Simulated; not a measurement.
Isolated molecules relaxed with PBE0-D4/def2-TZVP; ΔE leaves out vibrations. CCSD(T)/CBS is the MP2 limit (def2-TZVPP, def2-QZVPP) plus CCSD(T) − MP2 in def2-TZVPP, frozen cores. DFT in def2-TZVPP. Each species was taken in one conformer, which may not be the lowest. Close contacts that the SMILES don't draw, and that count in the energies: S···Al 2.50 Å in `[CH3][AlH][CH2]S`.

Reaction (formal exchange of groups at the Al–C bond): `[CH3][AlH][CH2]S` + `CNCOC` → `CO[CH2][AlH][CH3]` + `CNCS`

```csv
species,r2SCAN energy (Eh)
`[CH3][AlH][CH2]S`,-720.99490
`CNCOC`,-249.64135
`CO[CH2][AlH][CH3]`,-437.29924
`CNCS`,-533.30544
```

(1) Work out ΔE.

Largest T1 diagnostic among the species: 0.011.

## Answers

(1) ΔE = (-437.29924) + (-533.30544) − (-720.99490) − (-249.64135) = 0.03157 Eh = +0.86 eV. CCSD(T)/CBS gives +0.79 eV.

From BLYP to BHLYP (50 % exact exchange), in def2-TZVPP and without D4, ΔE moves by +0.06 eV. In def2-TZVPP, CCSD(T) changes the Hartree–Fock value by +0.12 eV (the triples alone add +0.03 eV) and MP2 changes it by +0.15 eV. Leaving LDA and LC-ωPBE aside and taking each functional with its dispersion term where it has one, the values, not all of them listed here, spread over 0.16 eV, from BLYP-D4 to r2SCAN-D4. LDA lies +0.08 eV from PBE without D4.

Wall times of runs on species here (11 to 14 atoms): BLYP-D4/def2-TZVPP single point (4 runs), 1.9 to 3.5 s each; CCSD(T)/def2-TZVPP single point (4 runs), 4 to 8 min each. They ran on 2 to 4 threads of various AMD EPYC and Arm Neoverse processors (where recorded). Some hosts were shared with other jobs. The program was a development build.
